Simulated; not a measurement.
`O/C=N/BF` and `O/C=[N]/[ZnH]` differ in one atom or group.

PBE0-D4/def2-TZVP geometries, multiplicity 1. Each molecule was computed in one conformer, which needn't be the lowest.

Scalar relativity is left out up to krypton.

```
                                        property  `O/C=N/BF`
size of the dipole moment (B3LYP/def2-TZVPP) / D        2.00
            HOMO–LUMO gap (PBE0/def2-TZVPP) / eV        7.99
             HOMO energy (B3LYP/def2-TZVPP) / eV       -8.13
           HOMO–LUMO gap (B3LYP/def2-TZVPP) / eV        7.48
  size of the dipole moment (PBE/def2-TZVPP) / D        2.04
              HOMO energy (PBE0/def2-TZVPP) / eV       -8.35
```

(1) Give the same properties after the change, and the shifts. (An estimate is asked.)

Answers

(1) Computed: 
```csv
property,`O/C=[N]/[ZnH]`,shift
size of the dipole moment (B3LYP/def2-TZVPP) / D,0.54,-1.46
HOMO–LUMO gap (PBE0/def2-TZVPP) / eV,6.30,-1.69
HOMO energy (B3LYP/def2-TZVPP) / eV,-6.68,1.45
HOMO–LUMO gap (B3LYP/def2-TZVPP) / eV,5.82,-1.66
size of the dipole moment (PBE/def2-TZVPP) / D,0.34,-1.70
HOMO energy (PBE0/def2-TZVPP) / eV,-6.88,1.47
```

With PBE0 the HOMO rises by 1.47 eV and the LUMO falls by 0.21 eV, so the gap narrows by about 1.68 eV. PBE moves the HOMO by 1.34 eV and ωB97M-V by 1.50 eV. The zero-point energy changes by -26.9 kJ/mol with -3 modes. Dipoles are sizes alone; their direction can turn.

B3LYP here is the variant with VWN-RPA as its local correlation; programs differ in this.

Positive LUMOs are unbound, so they and the gaps depend on the basis.

Wall-clock times of runs on species here (7 to 8 atoms): PBE0-D4/def2-TZVPP single point (2 runs), 1.9 to 2 s each; B97M-V/def2-TZVPP single point (2 runs), 4.6 to 7.5 s each; wB97M-V/def2-TZVPP single point (2 runs), 7 to 9 s each; PBE0-D4/def2-TZVP relaxation (2 runs), 27 to 30 s each; PBE0-D4/def2-TZVP vibrational analysis (2 runs), 69 to 85 s each. They ran on 2 threads of Arm Neoverse V2 or Intel Xeon 6975P-C. The hosts were shared, so the times are rough. The program was a development build.
